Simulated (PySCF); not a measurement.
Several orderings of computed values.

Species are written as SMILES; each is one conformer at its optimised geometry, gas phase, non-relativistic unless stated; the electronic structure was computed with PySCF and density fitting.

The conformers computed, where there is a choice (atom-mapped SMILES and torsion angles):
- `[CH3:1][CH2:2][O:3][C:4](=[O:5])[SiH2:6][N:7]([SiH3:8])[SiH3:9]`: C1–C2–O3–C4 160°, C2–O3–C4–O5 1°, O3–C4–Si6–N7 180°, C4–Si6–N7–Si8 6°
- `[CH3:1][O:2][CH2:3][C:4](=[O:5])[SiH2:6][N:7]([SiH3:8])[SiH3:9]`: C1–O2–C3–C4 -89°, O2–C3–C4–O5 162°, C3–C4–Si6–N7 -175°, C4–Si6–N7–Si8 10°
- `[CH3:1][N:2]([SiH3:3])[CH2:4]/[CH:5]=[CH:6]\[F:7]`: C1–N2–C4–C5 72°, N2–C4–C5–C6 -132°
- `[CH3:1][C@H:2]([CH2:3][F:4])[O:5][CH2:6][O:7][SiH3:8]`: C1–C2–C3–F4 159°, C1–C2–O5–C6 -159°, C2–O5–C6–O7 64°, O5–C6–O7–Si8 -176°
- `[CH3:1][CH2:2][CH2:3][P@@:4]1(=[NH:5])[CH:6]=[C:7]1[CH2:8][CH3:9]`: C1–C2–C3–P4 -175°, C2–C3–P4–N5 107°, C6–C7–C8–C9 7°
- `[CH3:1][O:2][Si@@H:3]([F:4])[O:5][CH:6]([CH3:7])[CH3:8]`: C1–O2–Si3–F4 -176°, O2–Si3–O5–C6 -174°, Si3–O5–C6–C7 -89°
- `[CH3:1][CH2:2][O:3][C@@:4]([F:5])([SiH3:6])[O:7][CH3:8]`: C1–C2–O3–C4 -176°, C2–O3–C4–F5 -66°, O3–C4–O7–C8 51°
- `[O:1]=[S:2](=[O:3])([O-:4])[C:5]([F:6])([F:7])[F:8]`: O1–S2–C5–F6 60°
- `[F:1][C:2]1=[C:3]([C:4]([F:5])([F:6])[F:7])[C:8]/1=[CH:9]/[Cl:10]`: C2–C3–C4–F5 118°
- `[CH:1]#[C:2][c:3]1[cH:4][cH:5][cH:6][c:7]([CH:8]=[CH2:9])[cH:10]1`: C6–C7–C8–C9 -169°

The conformers of `C[C@@H]1CCNC/C(=C/Cl)C1` aren't listed.

Problem. Rank by dipole moment, highest first (PBE0/pcSseg-1 at GFN2-xTB geometries).
A. `CO[Si@@H](F)OC(C)C`
B. `N([SiH3])([SiH3])[SiH2]C(OCC)=O`
C. `[SiH2](C(COC)=O)N([SiH3])[SiH3]`
D. `C[C@H](CF)OCO[SiH3]`
E. `CCO[C@@](F)([SiH3])OC`
F. `CN([SiH3])C/C=C\F`
G. `CCC[P@@]1(=N)C=C1CC`

Solution. G (3.48 D), A (2.94 D), C (2.78 D), B (2.42 D), E (1.44 D), F (0.96 D), D (0.56 D).

Problem. Rank by smallest rotational constant, lowest first (GFN2-xTB).
A. `CCOC(=O)[SiH2]N([SiH3])[SiH3]`
B. `COCC(=O)[SiH2]N([SiH3])[SiH3]`
C. `O=S(=O)([O-])C(F)(F)F`
D. `CO[Si@@H](F)OC(C)C`
E. `C1([P@@](CCC)(C=1)=N)CC`
F. `CCO[C@@](F)([SiH3])OC`

Solution. A (0.388 GHz), B (0.457 GHz), E (0.647 GHz), D (0.859 GHz), F (0.976 GHz), C (1.558 GHz).

Problem. Rank by HOMO–LUMO gap, highest first (PBE0/pcSseg-1 at GFN2-xTB geometries).
A. `CCOC(=O)[SiH2]N([SiH3])[SiH3]`
B. `[SiH2](C(COC)=O)N([SiH3])[SiH3]`
C. `FC1=C(C(F)(F)F)C/1=C/Cl`
D. `CCO[C@@](F)([SiH3])OC`
E. `C[C@@H]1CCNC/C(=C/Cl)C1`

Solution. D (8.62 eV), A (6.82 eV), E (6.39 eV), B (5.41 eV), C (5.26 eV).

Problem. Rank by HOMO energy, highest first (PBE0/pcSseg-1 at GFN2-xTB geometries).
A. `C[C@H](CF)OCO[SiH3]`
B. `CCOC(=O)[SiH2]N([SiH3])[SiH3]`
C. `CCO[C@@](F)([SiH3])OC`
D. `C#Cc1cccc(C=C)c1`
E. `C[C@@H]1CCNC/C(=C/Cl)C1`
F. `CO[Si@@H](F)OC(C)C`
G. `FC1=C(C(F)(F)F)C/1=C/Cl`

Solution. E (-6.40 eV), D (-6.74 eV), G (-6.88 eV), B (-7.43 eV), A (-7.71 eV), C (-7.87 eV), F (-8.50 eV).

Time and hardware: 11 timed runs behind this (PBE0/pcSseg-1 NMR shielding; inputs of 8 to 24 atoms) needed 12 s to 2.4 min of wall time each (median 59 s), on one thread of various Arm Neoverse and Intel Xeon processors (where recorded). Some hosts were shared, so the times are rough.
